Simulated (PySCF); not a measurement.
**$^{29}$Si chemical shifts**

- geometry from GFN2-xTB
- GIAO PBE0/pcSseg-1 shieldings
- program: PySCF
- single conformer, no solvent model, relativity neglected, one averaged value for each set of equivalent atoms

Shieldings were converted by a linear fit to measured shifts: $^{29}$Si: δ = 279.94 − 0.822σ (rms 8.9 ppm, 72 shifts, 25.8 ppm with the 6 outliers that the fit left out vs TMS, solution or neat liquid). A few per cent of atoms miss by over 2 rms, more outside the fitted compound classes.

**Question.** Give the $^{29}$Si shifts of `[SiH3]N[SiH2]CC1CC1`, `CC[Si@@H]1CC[Si@H]1N`, `CN(C)C[SiH2][SiH2][SiH3]`, `[SiH3]C[C@@H]1CN[SiH2]C1`, `CN[SiH2][C@@H]([SiH3])[SiH2]C`.

**Answer.** 
```json
{"compound": "[SiH3:1][NH:2][SiH2:3][CH2:4][CH:5]1[CH2:6][CH2:7]1", "environment": "Si3: silicon bonded to C, N, 2 H", "δ (ppm)": "-32.6"}
{"compound": "[SiH3:1][NH:2][SiH2:3][CH2:4][CH:5]1[CH2:6][CH2:7]1", "environment": "Si1: silicon bonded to N, 3 H", "δ (ppm)": "-55.2"}
{"compound": "[CH3:1][CH2:2][Si@@H:3]1[CH2:4][CH2:5][Si@H:6]1[NH2:7]", "environment": "Si6: silicon bonded to C, N, Si, H, in a 4-membered ring", "δ (ppm)": "-9.2"}
{"compound": "[CH3:1][CH2:2][Si@@H:3]1[CH2:4][CH2:5][Si@H:6]1[NH2:7]", "environment": "Si3: silicon bonded to 2 C, Si, H, in a 4-membered ring", "δ (ppm)": "-16.1"}
{"compound": "[CH3:1][N:2]([CH3:3])[CH2:4][SiH2:5][SiH2:6][SiH3:7]", "environment": "Si5: silicon bonded to C, Si, 2 H", "δ (ppm)": "-65.0"}
{"compound": "[CH3:1][N:2]([CH3:3])[CH2:4][SiH2:5][SiH2:6][SiH3:7]", "environment": "Si7: silicon bonded to Si, 3 H", "δ (ppm)": "-99.9"}
{"compound": "[CH3:1][N:2]([CH3:3])[CH2:4][SiH2:5][SiH2:6][SiH3:7]", "environment": "Si6: silicon bonded to 2 Si, 2 H", "δ (ppm)": "-119.6"}
{"compound": "[SiH3:1][CH2:2][C@@H:3]1[CH2:4][NH:5][SiH2:6][CH2:7]1", "environment": "Si6: silicon bonded to C, N, 2 H, in a 5-membered ring", "δ (ppm)": "-27.4"}
{"compound": "[SiH3:1][CH2:2][C@@H:3]1[CH2:4][NH:5][SiH2:6][CH2:7]1", "environment": "Si1: silicon bonded to C, 3 H", "δ (ppm)": "-66.9"}
{"compound": "[CH3:1][NH:2][SiH2:3][C@@H:4]([SiH3:5])[SiH2:6][CH3:7]", "environment": "Si3: silicon bonded to C, N, 2 H", "δ (ppm)": "-30.9"}
{"compound": "[CH3:1][NH:2][SiH2:3][C@@H:4]([SiH3:5])[SiH2:6][CH3:7]", "environment": "Si6: silicon bonded to 2 C, 2 H", "δ (ppm)": "-41.7"}
{"compound": "[CH3:1][NH:2][SiH2:3][C@@H:4]([SiH3:5])[SiH2:6][CH3:7]", "environment": "Si5: silicon bonded to C, 3 H", "δ (ppm)": "-66.2"}
```

**Question.** Order these by $^{29}$Si shift, lowest first.
A. C=C[C@@H]1C[P@@]1(CO)=N[SiH3]
B. C#CC[C@](C)([SiH3])CC(=O)O
C. C#C[C@@H](C[SiH2]O)CC(C)=O

**Answer.** A (-59.7 ppm, silicon bonded to N, 3 H), B (-48.5 ppm, silicon bonded to C, 3 H), C (-25.4 ppm, silicon bonded to C, O, 2 H).

Time and hardware: 8 timed runs behind this (PBE0/pcSseg-1 NMR shielding; inputs of 20 to 22 atoms) took 43 s to 3.4 min of wall time each (median 80 s), on one thread of various Arm Neoverse and Intel Xeon processors (where recorded). Some hosts were shared with other jobs.
